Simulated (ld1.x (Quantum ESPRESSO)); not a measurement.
Scattering properties, ultrasoft potential for ytterbium (Yb)

ytterbium (Yb), ultrasoft, made with ld1.x (Quantum ESPRESSO) 7.5 (LDA (PZ), fully relativistic). Core [Kr] 4d10 4f13, reference 5s2 5p6 5d1 6s2 6p0. Waves: 5s (bound): rcut 1.55, rcutus 1.88 bohr; 6s (bound): rcut 1.55, rcutus 1.88 bohr; 5p (bound): rcut 1.85, rcutus 2.15 bohr; 6p (bound, empty): rcut 1.85, rcutus 2.15 bohr; 5d (bound): rcut 2.70, rcutus 3.45 bohr; 5d channel at 3.9 Ry: rcut 2.70, rcutus 3.45 bohr. Local part: all-electron potential smoothed inside 2.45 bohr (lloc = -2). Core correction: none. Augmentation charge: PSQ, inside the norm-conserving radii.

Open shells are filled in proportion to 2j + 1 (rel_dist='average').

The phase is arctan(r·u′/u) with u = r·R(r), unwrapped; energies in Ry, scanned from -6 to 5 Ry. A pole is an energy at which the radial function vanishes at the test radius. The pseudo phase is shifted by a multiple of π to meet the all-electron one at the reference energy, and phase errors are pseudo minus all-electron; the curves can meet again beyond the range given. Levels narrower than the energy grid can be missing from the lists of poles. n/a: not evaluated, since a narrow level or a reset projector energy made the automatic matching unsafe.

| channel | radius (bohr) | reference energy (Ry) | poles, all-electron | poles, pseudo | unbroken range about the reference energy with phases within 0.05 rad | phase error 1 Ry above the reference energy (rad) |
| --- | --- | --- | --- | --- | --- | --- |
| s | 3.74 | -0.35 | 0.43, 4.63 | 0.43, 4.63 | the whole range | +0.000 |
| p1/2 | 3.74 | -0.12 | 1.12 | 1.12 | n/a | n/a |
| p3/2 | 3.74 | -0.10 | -2.14, 1.36 | -2.14, 1.36 | below 3.2 | -0.000 |
| d3/2 | 3.74 | -0.16 | 0.07, 2.89 | 0.09, 2.97 | below 0.5 | +0.122 |
| d5/2 | 3.74 | -0.14 | 0.12, 2.96 | 0.13, 3.02 | below 0.7 | +0.094 |

Phases in the s channel:

```json
{"E (Ry)": "-6.00", "all-electron": "1.456", "pseudo": "1.456"}
{"E (Ry)": "-5.48", "all-electron": "1.450", "pseudo": "1.450"}
{"E (Ry)": "-4.96", "all-electron": "1.443", "pseudo": "1.443"}
{"E (Ry)": "-4.44", "all-electron": "1.432", "pseudo": "1.432"}
{"E (Ry)": "-3.92", "all-electron": "1.425", "pseudo": "1.425"}
{"E (Ry)": "-3.40", "all-electron": "1.412", "pseudo": "1.412"}
{"E (Ry)": "-2.88", "all-electron": "1.394", "pseudo": "1.394"}
{"E (Ry)": "-2.36", "all-electron": "1.369", "pseudo": "1.369"}
{"E (Ry)": "-1.84", "all-electron": "1.329", "pseudo": "1.329"}
{"E (Ry)": "-1.32", "all-electron": "1.249", "pseudo": "1.249"}
{"E (Ry)": "-0.80", "all-electron": "0.985", "pseudo": "0.985"}
{"E (Ry)": "-0.28", "all-electron": "-0.912", "pseudo": "-0.912"}
{"E (Ry)": "0.24", "all-electron": "-1.506", "pseudo": "-1.506"}
{"E (Ry)": "0.76", "all-electron": "-1.649", "pseudo": "-1.649"}
{"E (Ry)": "1.28", "all-electron": "-1.766", "pseudo": "-1.766"}
{"E (Ry)": "1.80", "all-electron": "-2.001", "pseudo": "-2.001"}
{"E (Ry)": "2.32", "all-electron": "-3.358", "pseudo": "-3.355"}
{"E (Ry)": "2.84", "all-electron": "-4.391", "pseudo": "-4.391"}
{"E (Ry)": "3.36", "all-electron": "-4.573", "pseudo": "-4.573"}
{"E (Ry)": "3.88", "all-electron": "-4.649", "pseudo": "-4.649"}
{"E (Ry)": "4.40", "all-electron": "-4.696", "pseudo": "-4.696"}
{"E (Ry)": "4.92", "all-electron": "-4.732", "pseudo": "-4.732"}
```

Timing: the calculation behind this took 1.8 s (wall time) on one thread (processor not recorded).
